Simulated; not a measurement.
C4+, configuration 2s2 (not the ground configuration). Method: scalar-relativistic Kohn-Sham, exchange-only r2SCAN, spin-polarised, spherical densities, finite nucleus; meta-GGA in the generalised Kohn-Sham scheme; Fermi nuclear charge, rms radius 2.4702 fm; computed with a radial shooting solver on a logarithmic mesh with Libxc functionals.

Normalised radial functions P(r) = r R(r), r in bohr:

```
   r/bohr * 2s (the largest magnitude, 1.04, reaches the edge; | marks zero)
 0.009213                             | *
  0.01229                             |  *
  0.01639                             |   *
  0.02186                             |    *
  0.02916                             |     *
  0.03889                             |       *
  0.05186                             |         *
  0.06917                             |          *
  0.09226                             |            *
   0.1231                             |             *
   0.1641                             |            *
   0.2172                             |         *
   0.2896                             |   *
   0.3863                        *    |
   0.5152              *              |
   0.6872     *                       |
   0.9166  *                          |
    1.222      *                      |
     1.63               *             |
    2.175                       *     |
      2.9                            *|
```

2s: eigenvalue -91.724 eV, 1 radial node at r = 0.333 bohr, <r> = 1.04 bohr, 90 % of the charge inside 1.59 bohr.

Run time: the run behind this took 0.05 s of wall time on one thread (processor not recorded).
